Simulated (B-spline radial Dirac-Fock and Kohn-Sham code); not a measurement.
**Core-level shifts of mendelevium with charge state**

Calculated with a radial atomic solver, using Dirac-Fock (average of configuration) total-energy differences with a finite nucleus, the Breit interaction including its frequency dependence, and self-energy and vacuum-polarisation corrections. Each ion is free and in its tabulated ground configuration. Correlation energy is missing from these numbers.

Reference: Md⁴³⁺, [Kr] 4d10 4f12, with L2 (2p1/2) 29135.4 eV, L3 (2p3/2) 23046.4 eV, N3 (4p3/2) 2961.7 eV, N4 (4d3/2) 2647.3 eV, N6,7 (4f) 2156.6 eV, Kα1 (K-L3) 124195.1 eV, Kβ1 (K-M3) 140038.2 eV, Lα1 (L3-M5) 16778.8 eV. Shifts from it, in eV (a dash: the subshell is empty, belongs to an open shell averaged over j, or its hole state is left out as unreliable):

```csv
ion,configuration,L2 (2p1/2),L3 (2p3/2),N3 (4p3/2),N4 (4d3/2),"N6,7 (4f)",Kα1,Kβ1,Lα1
Md⁴⁴⁺,[Kr] 4d10 4f11,+92.0,+92.5,+74.6,+74.9,+78.6,-1.90,-0.72,+0.72
Md⁴⁵⁺,[Kr] 4d10 4f10,+185.4,+186.4,+150.0,+150.7,+158.3,-3.84,-1.33,+1.55
Md⁴⁶⁺,[Kr] 4d10 4f9,+280.3,+281.8,+226.2,+227.4,+238.9,-5.83,-1.81,+2.52
Md⁴⁷⁺,[Kr] 4d10 4f8,+376.6,+378.7,+303.3,+304.9,+320.6,-7.86,-2.16,+3.62
```

Over this range L2 (2p1/2) moves by +376.6 eV and Kα1 by -7.9 eV: a line is a difference of two levels that shift in the same direction.
